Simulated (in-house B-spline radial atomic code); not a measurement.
Ionisation energies along the 95-electron series, configuration [Rn] 5f9, as differences of self-consistent energies. Dirac energy differences include first-order Breit, QED and recoil terms. NIST's values go from ground level to ground level; the uncertainty of those that are theory runs from under 0.1 % in few-electron ions to several per cent in heavy many-electron ones. Computed with a B-spline radial code for spherical atoms: Dirac-Hartree-Fock, average of the configuration, finite nuclei.

For ions that NIST doesn't list, the configuration is carried over from the isoelectronic series.

```json
{"ion": "Hs13+", "configuration after": "[Rn] 5f8", "ionisation energy (eV)": "288.4", "IE/(q+1)² (eV)": "1.4714", "Breit and QED recoil part (eV)": "0.25485", "tabulated value (eV)": "285", "computed minus tabulated (eV)": "3.4"}
{"ion": "Mt14+", "configuration after": "[Rn] 5f8", "ionisation energy (eV)": "?", "IE/(q+1)² (eV)": "?", "Breit and QED recoil part (eV)": "?", "tabulated value (eV)": "?", "computed minus tabulated (eV)": "?"}
{"ion": "Ds15+", "configuration after": "[Rn] 5f8", "ionisation energy (eV)": "354.5", "IE/(q+1)² (eV)": "1.3847", "Breit and QED recoil part (eV)": "0.26037", "tabulated value (eV)": "352", "computed minus tabulated (eV)": "2.5"}
{"ion": "Rg16+", "configuration after": "[Rn] 5f8", "ionisation energy (eV)": "389.3", "IE/(q+1)² (eV)": "1.3471", "Breit and QED recoil part (eV)": "0.26148", "tabulated value (eV)": "-", "computed minus tabulated (eV)": "-"}
{"ion": "Cn17+", "configuration after": "[Rn] 5f8", "ionisation energy (eV)": "425.4", "IE/(q+1)² (eV)": "1.3129", "Breit and QED recoil part (eV)": "0.26143", "tabulated value (eV)": "-", "computed minus tabulated (eV)": "-"}
{"ion": "Fl19+", "configuration after": "[Rn] 5f8", "ionisation energy (eV)": "?", "IE/(q+1)² (eV)": "?", "Breit and QED recoil part (eV)": "?", "tabulated value (eV)": "-", "computed minus tabulated (eV)": "-"}
{"ion": "Mc20+", "configuration after": "[Rn] 5f8", "ionisation energy (eV)": "?", "IE/(q+1)² (eV)": "?", "Breit and QED recoil part (eV)": "?", "tabulated value (eV)": "-", "computed minus tabulated (eV)": "-"}
{"ion": "Lv21+", "configuration after": "[Rn] 5f8", "ionisation energy (eV)": "581.3", "IE/(q+1)² (eV)": "1.2011", "Breit and QED recoil part (eV)": "0.24908", "tabulated value (eV)": "-", "computed minus tabulated (eV)": "-"}
{"ion": "Ts22+", "configuration after": "[Rn] 5f8", "ionisation energy (eV)": "623.2", "IE/(q+1)² (eV)": "1.1781", "Breit and QED recoil part (eV)": "0.24275", "tabulated value (eV)": "-", "computed minus tabulated (eV)": "-"}
{"ion": "Og23+", "configuration after": "[Rn] 5f8", "ionisation energy (eV)": "666.2", "IE/(q+1)² (eV)": "1.1566", "Breit and QED recoil part (eV)": "0.23501", "tabulated value (eV)": "-", "computed minus tabulated (eV)": "-"}
```

(1) Fill in the row of Mt14+.

(2) Fill in the row of Fl19+.

(3) Fill in the row of Mc20+.

Where a p, d or f electron is removed, the computed value is a mean over both j, so it misses the tabulated one by a part of the spin-orbit splitting; averaging over terms and missing correlation add to the gap, relatively most at low charge.

Results:

(1) ionisation energy (eV): 320.8; IE/(q+1)² (eV): 1.4259; Breit and QED recoil part (eV): 0.25816; tabulated value (eV): 318; computed minus tabulated (eV): 2.8.

(2) ionisation energy (eV): 501.0; IE/(q+1)² (eV): 1.2526; Breit and QED recoil part (eV): 0.25776.

(3) ionisation energy (eV): 540.6; IE/(q+1)² (eV): 1.2258; Breit and QED recoil part (eV): 0.25408.

Run times: 20 timed runs behind this took 1 to 2.5 s of wall time each (median 1.3 s), on one thread (processor not recorded).
